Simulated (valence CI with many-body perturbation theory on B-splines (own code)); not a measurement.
E1 line list for Rf72+

Level of theory: valence CI with perturbative core correlation (CI+MBPT): four valence electrons over a frozen Dirac-Fock core [Ar] 3d10, a basis of 11 s, 11 p, 9 d, 7 f, 5 g, 2 h, 1 i functions for each j, with the one-electron correlation potential Σ1 (screened to all orders), the two-electron term Σ2, the three-electron term Σ3, Breit, model QED; selected single and double excitations, second order for the rest (own B-spline code, finite nucleus).

The last digits are not significant, and no measured levels were compared; by estimate large intervals hold to a few tenths of a per cent, small ones and those within an open d or f shell to about a per cent.

Lines 201 to 250 of 250 in falling wavelength, among levels below 15172 × 10³ cm⁻¹, chosen from the strongest by gf and those to the six lowest levels. Wavelengths and rates use the calculated energies. Electric multipoles are in the length gauge, E1 and E2 with the static RPA response of the core. Weak lines are less certain than strong ones. Lines between different terms over intervals too small for the method are left out, as are lines whose strength nearly cancels. Where a level lies close to another of its J and parity, the split of strength between their lines is uncertain. The highest levels of a list are the least certain.

Levels are named by their leading jj configuration (3d3/2^4 stands for four electrons in 3d with j = 3/2), which in mixed levels can hold well under half, so a name can repeat and another be missing. Letters in brackets count levels of one name in rising energy.

```tsv
λ vac (nm)	Upper	Lower	A (s⁻¹)	log gf	Branch %
1.370	(4s 4p1/2 4p3/2 4d3/2) J=0 [b]	(4s 4p1/2^2 4p3/2) J=1	1.95e+13	-0.26	66.2
1.369	(4s 4p1/2^2 4f7/2) J=3	(4s^2 4p1/2 4p3/2) J=2	2.83e+10	-2.25	4.0
1.368	(4s^2 4p1/2 4d3/2) J=1	(4s^2 4p1/2^2) J=0	2.66e+13	0.35	99.9
1.353	(4s^2 4d3/2^2) J=2	(4s^2 4p1/2 4d3/2) J=2	1.10e+13	0.18	41.7
1.352	(4s 4p1/2 4p3/2 4d5/2) J=2 [a]	(4s^2 4p1/2 4d3/2) J=2	6.35e+12	-0.06	40.4
1.343	(4s 4p1/2 4p3/2 4d3/2) J=1 [d]	(4s 4p1/2^2 4p3/2) J=2	1.38e+11	-1.95	0.4
1.340	(4s 4p1/2 4p3/2 4d5/2) J=3 [a]	(4s^2 4p1/2 4d3/2) J=2	3.26e+08	-4.21	0.0
1.339	(4s 4p1/2 4p3/2 4d3/2) J=2 [d]	(4s 4p1/2^2 4p3/2) J=2	9.74e+11	-0.88	3.0
1.330	(4s 4p1/2 4p3/2 4d5/2) J=3 [b]	(4s^2 4p1/2 4d3/2) J=2	1.37e+09	-3.59	0.0
1.327	(4s 4p1/2 4p3/2 4d5/2) J=1 [a]	(4s^2 4p1/2 4d3/2) J=2	5.87e+10	-2.33	3.0
1.321	(4s 4p1/2 4p3/2 4d5/2) J=2 [b]	(4s^2 4p1/2 4d3/2) J=2	5.85e+11	-1.12	12.6
1.314	(4s 4p1/2 4p3/2 4d5/2) J=3 [c]	(4s^2 4p1/2 4d3/2) J=2	1.68e+09	-3.52	0.0
1.307	(4s 4p1/2 4p3/2 4d5/2) J=1 [b]	(4s^2 4p1/2 4d3/2) J=2	2.87e+09	-3.66	0.0
1.294	(4s 4p1/2 4p3/2 4d5/2) J=1 [c]	(4s^2 4p1/2 4d3/2) J=2	1.03e+10	-3.11	0.2
1.291	(4s 4p1/2 4p3/2 4d5/2) J=2 [c]	(4s^2 4p1/2 4d3/2) J=2	5.86e+09	-3.14	0.1
1.289	(4s 4p1/2 4p3/2 4d5/2) J=3 [d]	(4s^2 4p1/2 4d3/2) J=2	4.43e+09	-3.11	0.0
1.285	(4s 4p1/2 4p3/2 4d5/2) J=2 [d]	(4s^2 4p1/2 4d3/2) J=2	4.99e+08	-4.21	0.0
1.276	(4s^2 4d3/2^2) J=2	(4s 4p1/2^2 4p3/2) J=1	1.59e+10	-2.71	0.1
1.275	(4s 4p1/2 4p3/2 4d5/2) J=2 [a]	(4s 4p1/2^2 4p3/2) J=1	2.44e+09	-3.53	0.0
1.256	(4s^2 4d3/2^2) J=0	(4s 4p1/2^2 4p3/2) J=1	4.57e+09	-3.97	0.0
1.253	(4s 4p1/2 4p3/2 4d5/2) J=1 [a]	(4s 4p1/2^2 4p3/2) J=1	3.56e+11	-1.60	18.2
1.248	(4s 4p1/2 4p3/2 4d5/2) J=2 [b]	(4s 4p1/2^2 4p3/2) J=1	2.01e+11	-1.63	4.3
1.247	(4s^2 4d3/2^2) J=2	(4s 4p1/2^2 4p3/2) J=2	3.59e+10	-2.38	0.1
1.246	(4s 4p1/2 4p3/2 4d5/2) J=2 [a]	(4s 4p1/2^2 4p3/2) J=2	6.65e+10	-2.11	0.4
1.236	(4s 4p1/2 4p3/2 4d5/2) J=3 [a]	(4s 4p1/2^2 4p3/2) J=2	2.12e+11	-1.47	9.5
1.236	(4s 4p1/2 4p3/2 4d5/2) J=1 [b]	(4s 4p1/2^2 4p3/2) J=1	6.87e+10	-2.33	1.1
1.233	(4s^2 4p3/2 4d5/2) J=2	(4s^2 4p1/2 4p3/2) J=2	2.82e+10	-2.49	2.7
1.227	(4s 4p1/2 4p3/2 4d5/2) J=3 [b]	(4s 4p1/2^2 4p3/2) J=2	8.92e+10	-1.85	2.5
1.225	(4s^2 4p3/2 4d5/2) J=2	(4s^2 4p1/2 4p3/2) J=1	8.66e+09	-3.01	0.8
1.225	(4s 4p1/2 4p3/2 4d5/2) J=1 [a]	(4s 4p1/2^2 4p3/2) J=2	7.55e+09	-3.29	0.4
1.224	(4s 4p1/2 4p3/2 4d5/2) J=1 [c]	(4s 4p1/2^2 4p3/2) J=1	7.11e+09	-3.32	0.1
1.223	(4s 4p1/2 4p3/2 4d5/2) J=0	(4s 4p1/2^2 4p3/2) J=1	1.03e+12	-1.63	28.3
1.221	(4s 4p1/2 4p3/2 4d5/2) J=2 [c]	(4s 4p1/2^2 4p3/2) J=1	2.30e+09	-3.59	0.0
1.220	(4s 4p1/2 4p3/2 4d5/2) J=2 [b]	(4s 4p1/2^2 4p3/2) J=2	1.57e+11	-1.76	3.4
1.216	(4s 4p1/2 4p3/2 4d5/2) J=2 [d]	(4s 4p1/2^2 4p3/2) J=1	1.12e+11	-1.91	0.8
1.214	(4s 4p1/2 4p3/2 4d5/2) J=3 [c]	(4s 4p1/2^2 4p3/2) J=2	1.93e+11	-1.52	1.5
1.212	(4s^2 4p3/2 4d5/2) J=3	(4s^2 4p1/2 4p3/2) J=2	1.08e+10	-2.78	0.4
1.208	(4s 4p1/2 4p3/2 4d5/2) J=1 [b]	(4s 4p1/2^2 4p3/2) J=2	1.10e+11	-2.14	1.8
1.205	(4s^2 4p3/2 4d5/2) J=1	(4s^2 4p1/2 4p3/2) J=2	8.04e+10	-2.28	4.2
1.197	(4s^2 4p3/2 4d5/2) J=1	(4s^2 4p1/2 4p3/2) J=1	1.69e+10	-2.96	0.9
1.197	(4s 4p1/2 4p3/2 4d5/2) J=1 [c]	(4s 4p1/2^2 4p3/2) J=2	1.14e+10	-3.13	0.2
1.195	(4s 4p1/2 4p3/2 4d5/2) J=2 [c]	(4s 4p1/2^2 4p3/2) J=2	1.05e+10	-2.95	0.1
1.193	(4s 4p1/2 4p3/2 4d5/2) J=3 [d]	(4s 4p1/2^2 4p3/2) J=2	5.07e+10	-2.12	0.4
1.189	(4s 4p1/2 4p3/2 4d5/2) J=2 [d]	(4s 4p1/2^2 4p3/2) J=2	1.95e+11	-1.69	1.4
0.9846	(4p1/2^2 4p3/2 4d3/2) J=2	(4s^2 4p1/2 4p3/2) J=2	2.17e+09	-3.80	0.0
0.9796	(4p1/2^2 4p3/2 4d3/2) J=2	(4s^2 4p1/2 4p3/2) J=1	4.57e+09	-3.48	0.1
0.8630	(4s 4p1/2 4p3/2^2) J=1 [a]	(4s^2 4p1/2^2) J=0	4.22e+09	-3.85	0.0
0.8607	(4s 4p1/2 4p3/2^2) J=1 [b]	(4s^2 4p1/2^2) J=0	7.30e+09	-3.61	0.0
0.8180	(4s^2 4p3/2 4d3/2) J=1	(4s^2 4p1/2^2) J=0	4.57e+07	-5.86	0.0
0.7530	(4s^2 4p3/2 4d5/2) J=1	(4s^2 4p1/2^2) J=0	4.73e+09	-3.92	0.2
```

Problem. How does gf follow from A for the line at 1.253 nm?

Solution. gf = 1.4992 × (2J+1)_upper × A / σ², with σ = 7979525 cm⁻¹ and 2J+1 = 3: gf = 0.0251.

Run time: the calculation behind this needed 3.1 min of wall time on one thread of Arm Neoverse V2. The host was shared, so the time is rough.
